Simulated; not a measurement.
Reactions of ClH5OSi2, SMILES `O[SiH]([SiH3])Cl`.

Program: an electronic-structure code. Geometries: PBE0-D4/def2-TZVP. ΔE: electronic, gas phase. CBS: MP2 limit from def2 TZ/QZ plus the TZ coupled-cluster correction, frozen cores. This one scheme is used for every species, atoms too. Double bonds are as drawn, so ΔE can hold a change between cis and trans. DFT in def2-TZVPP. No spin–orbit coupling; open shells (•) take unrestricted orbitals. Elements past krypton have def2 core potentials. Bonds to As, Cd, Ga, Ge are less sure, by a few kJ/mol each and by 10 to 20 or more in all where they break to atoms, as the def2 sets lack core-valence functions. Scalar relativity is left out up to krypton. Each species was taken in one conformer, which may not be the lowest. Close contacts that the SMILES don't draw, and that count in the energies: Cl···B 2.33 Å in `B[Si](O)([SiH3])Cl`.

```json
{"reaction": "`O[SiH]([SiH3])Cl` + `O[SiH2]C[AsH2]` → `O[SiH2]C[SiH](O)Cl` + `[SiH3][AsH2]`", "ωB97X-V (eV)": "-0.96", "CCSD(T)/CBS(def2) (eV)": "-0.97"}
{"reaction": "`O[SiH]([SiH3])Cl` → `O[SiH3]` + `[SiH]Cl`", "ωB97X-V (eV)": "2.29", "CCSD(T)/CBS(def2) (eV)": "2.16"}
{"reaction": "`O[SiH]([SiH3])Cl` → H• + `O[Si]([SiH3])Cl`•", "ωB97X-V (eV)": "4.07", "CCSD(T)/CBS(def2) (eV)": "4.12"}
{"reaction": "`O[SiH]([SiH3])Cl` + `[SH][GeH2][Cl]` → `O[SiH](Cl)[S][GeH2][Cl]` + SiH₄", "ωB97X-V (eV)": "-0.79", "CCSD(T)/CBS(def2) (eV)": "-0.84"}
{"reaction": "`O[SiH]([SiH3])Cl` + `[SiH3][O][Al]([Cl])[GaH2]` → `O[SiH]([SiH3])[GaH2]` + `[SiH3][O][Al]([Cl])[Cl]`", "ωB97X-V (eV)": "-0.25", "CCSD(T)/CBS(def2) (eV)": "-0.27"}
{"reaction": "`O[SiH]([SiH3])Cl` + `C[O][Cd][NH2]` → `[NH2][Cd][O][SiH3]` + `C[SiH](O)Cl`", "ωB97X-V (eV)": "-2.34", "CCSD(T)/CBS(def2) (eV)": "-2.44"}
{"reaction": "`O[SiH]([SiH3])Cl` + `O[SiH3]` → `O[SiH]([SiH3])O[SiH3]` + HCl", "ωB97X-V (eV)": "-0.13", "CCSD(T)/CBS(def2) (eV)": "-0.15"}
{"reaction": "`O[SiH]([SiH3])Cl` + `B[NH][GeH3]` → `O[SiH](Cl)[GeH3]` + `BN[SiH3]`", "ωB97X-V (eV)": "-0.52", "CCSD(T)/CBS(def2) (eV)": "-0.56"}
{"reaction": "`O[SiH]([SiH3])Cl` + `[OH][GeH2][NH][SiH3]` → `O[Si]([SiH3])([SiH3])Cl` + `[NH2][GeH2][OH]`", "ωB97X-V (eV)": "0.65", "CCSD(T)/CBS(def2) (eV)": "0.67"}
{"reaction": "`O[SiH]([SiH3])Cl` + `B/C([SiH3])=C\\Cl` → `B[Si](O)([SiH3])Cl` + `[SiH3]/C=C/Cl`", "ωB97X-V (eV)": "0.54", "CCSD(T)/CBS(def2) (eV)": "0.56"}
```

Largest T1 diagnostic: 0.016, for `C[O][Cd][NH2]`.

Wall-clock times of runs on species here (2 to 13 atoms): PBE0-D4/def2-TZVPP single point (27 runs), 0.2 to 20 s each on 2 to 4 threads, plus one NVIDIA H100 GPU for 2 of the runs; wB97X-V/def2-TZVPP single point (27 runs), 0.6 to 30 s each on 2 to 4 threads, plus one NVIDIA H100 GPU for 2 of the runs; CCSD(T)/def2-TZVPP single point (27 runs), 0.25 s to 3.3 min each on 2 to 4 threads, plus one NVIDIA H100 GPU for 5 of the runs; PBE0-D4/def2-TZVP vibrational analysis (20 runs), 1.5 s to 3.5 min each on 2 to 4 threads, plus one NVIDIA H100 GPU for 3 of the runs. They ran on various AMD EPYC, Arm Neoverse and Intel Xeon processors (where recorded). Some hosts and some GPUs were shared, and the program was a development build.
